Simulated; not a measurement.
H5NSSi2Zn can be A, `S[Si]1([ZnH])N[SiH2]1`, or B, `N1[SiH2][S][Zn][SiH2]1`.

Program: an electronic-structure code. Geometries: PBE0-D4/def2-TZVP. ΔE: electronic, gas phase. CBS: MP2 limit from def2 TZ/QZ plus the TZ coupled-cluster correction, frozen cores. Functionals use def2-TZVPP. B3LYP here is the variant with VWN-RPA as its local correlation; programs differ in this. Scalar relativity is left out up to krypton. Each species was taken in one conformer, which may not be the lowest.

Which is lower in electronic energy at CCSD(T)/CBS, and by how much? (An estimate is asked.)

Computed: B, by 194.7 kJ/mol.

Give E(B) − E(A) in kJ/mol with CCSD(T)/def2-TZVPP, ωB97M-V, PBE0-D4, CCSD(T)/def2-SVP, PBE-D4, CCSD/def2-TZVPP, B3LYP-D4. (Estimate.)

The calculation gave: CCSD(T)/def2-TZVPP -185.9, ωB97M-V -187.2, PBE0-D4 -176.6, CCSD(T)/def2-SVP -188.3, PBE-D4 -161.3, CCSD/def2-TZVPP -188.8, B3LYP-D4 -180.3. None reverses the order clearly.

Does the order hold for the free energy at 298.15 K (harmonic terms from PBE0-D4)? (Estimate.)

The program gave: Yes: G(B) − G(A) = -183.8 kJ/mol, for one conformer each. Modes under 60 cm⁻¹, often nearly free rotors, make the harmonic entropy too high.

Largest T1 diagnostic: 0.015.

Leaving LDA and LC-ωPBE aside and taking each functional with its dispersion term where it has one, the values, not all of them listed here, spread over 37.6 kJ/mol, from BHLYP-D4 to PBE-D4. LDA lies −11.1 kJ/mol from PBE without D4. At CCSD(T), def2-SVP lies +6.4 kJ/mol from the extrapolated value and def2-TZVPP +8.9 kJ/mol.

Wall times of runs on species here (10 atoms): PBE-D4/def2-TZVPP single point (2 runs), 2.4 to 3.2 s each; BHLYP-D4/def2-TZVPP single point (2 runs), 3.9 to 5.5 s each; B97M-V/def2-TZVPP single point (2 runs), 6.5 to 11 s each; PBE0-D4/def2-TZVP vibrational analysis (2 runs), 2.2 to 3.3 min each. They ran on 4 threads of Arm Neoverse V2 or Intel Xeon 6975P-C. The hosts were shared, so the times are rough. The program was a development build.
